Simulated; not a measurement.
Results of a calculation; reference values are marked as such.
Question: The francium ion Fr14+, 73 electrons, occupied as [Xe] 4f14 5d5. Code: a radial shooting solver on a logarithmic mesh with Libxc functionals. Model: scalar-relativistic Kohn-Sham, PBE, spin-unpolarised, spherical densities, point nucleus. Some entries of the table are withheld. Estimate them.

orbital,occ.,eigenvalue (eV),<r> (bohr),<1/r> (bohr^-1)
1s,2,(1),0.01479,111.6
2s,2,-18812.70,0.06217,26.26
2p,6,-15934.94,0.05719,22.50
3s,2,-4832.381,0.1604,9.712
3p,6,-4021.630,0.1635,(2)
3d,10,-3259.975,0.1483,8.068
4s,2,-1359.446,0.3496,4.217
4p,6,-1093.765,0.3743,3.755
4d,10,-806.7286,0.3900,3.391
4f,14,-495.1442,0.3934,3.039
5s,2,(3),(4),1.895
5p,6,-379.4472,0.8098,1.668
5d,5,-285.2217,0.9239,1.426

Answer: 
(1) 1s eigenvalue (eV): -101680.7
(2) 3p <1/r> (bohr^-1): 8.642
(3) 5s eigenvalue (eV): -462.1339
(4) 5s <r> (bohr): 0.7308

The run behind this took 0.17 s on one thread (processor not recorded).
